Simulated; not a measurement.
Consider the formal exchange of groups at the Al–C bond: `C[CH](C)[Al]([F])[F]` + ethylene → `C=[CH][Al]([F])[F]` + propane.

Calculated with an electronic-structure code (gas phase, PBE0-D4/def2-TZVP geometries, no zero-point term in ΔE). CCSD(T)/CBS is the MP2 limit (def2-TZVPP, def2-QZVPP) plus CCSD(T) − MP2 in def2-TZVPP, frozen cores. This one scheme is used for every species. One conformer a species, not always the lowest.

| species | CCSD/def2-SVP energy (Eh) |
| --- | --- |
| `C[CH](C)[Al]([F])[F]` | -559.22391 |
| `C=C` | -78.28176 |
| `C=[CH][Al]([F])[F]` | -518.84109 |
| `CCC` | -118.67581 |

Question: Work out ΔE.

Answer: ΔE = (-518.84109) + (-118.67581) − (-559.22391) − (-78.28176) = -0.01123 Eh = -29.5 kJ/mol. CCSD(T)/CBS gives -28.5 kJ/mol.

Largest T1 diagnostic among the species: 0.013.

The D4 term adds +3.6 kJ/mol with B3LYP and +2.1 kJ/mol with PBE0; it sums over pairs of atoms, weighted by their polarisabilities, and B3LYP, whose exchange is more repulsive, gets the larger term. Leaving LDA and LC-ωPBE aside and taking each functional with its dispersion term where it has one, the values, not all of them listed here, spread over 7.5 kJ/mol, from B97M-V to PBE-D4. LDA lies +3.8 kJ/mol from PBE without D4.

B3LYP here is the variant with VWN-RPA as its local correlation; programs differ in this.

Wall-clock times of runs on species here (6 to 13 atoms): LC-wPBE/def2-TZVPP single point (2 runs), 0.65 to 3.7 s each; PBE0-D4/def2-TZVP vibrational analysis (4 runs), 12 s to 4.3 min each. They ran on 2 to 4 threads of AMD EPYC 7R13 or Arm Neoverse V2 (where recorded). Some hosts were shared with other jobs. The program was a development build.
